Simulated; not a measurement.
Polarisability of neutral bohrium, [Rn] 5f14 6d5 7s2, at imaginary frequency. Method: scalar-relativistic Kohn-Sham, LB94 model potential, spin-polarised, spherical densities, finite nucleus; open shells are filled with parallel spins first (spin-orbit coupling, left out, can overturn this in heavy ions); Fermi nuclear charge, rms radius 5.97 fm (estimated from 0.836 A^(1/3) + 0.57 fm); computed with a radial shooting solver on a logarithmic mesh with Libxc functionals. Response by self-consistent Sternheimer equations with the Hartree and adiabatic LDA kernel, the relativistic mass of each level held fixed and spin-orbit coupling left out.

| w (hartree) | alpha1(iw) (bohr^3) |
|---|---|
| 0.00266 | 44.03 |
| 0.0143 | 43.92 |
| 0.0360 | 43.35 |
| 0.0697 | 41.66 |
| 0.118 | 38.14 |
| 0.186 | 32.65 |
| 0.280 | 25.92 |
| 0.413 | 19.13 |
| 0.605 | 13.24 |
| 0.892 | 8.626 |
| 1.35 | 5.276 |
| 2.12 | 2.977 |
| 3.59 | 1.483 |
| 6.94 | 0.5808 |
| 17.5 | 0.1318 |

Static values: alpha1 = 44.03 bohr^3 (6.525 angstrom^3; uncoupled 91.23). C6 = 540.3, triple-dipole C9 = 16230 atomic units. One-pole (London) frequency 4 C6 / (3 alpha1^2) = 0.372 hartree, against 0.355 for minus the highest occupied eigenvalue. Recommended static value: 38 bohr^3 (Schwerdtfeger and Nagle, 2023 table).

Cost: the calculation behind this took 4.4 s of wall time on one thread (processor not recorded).
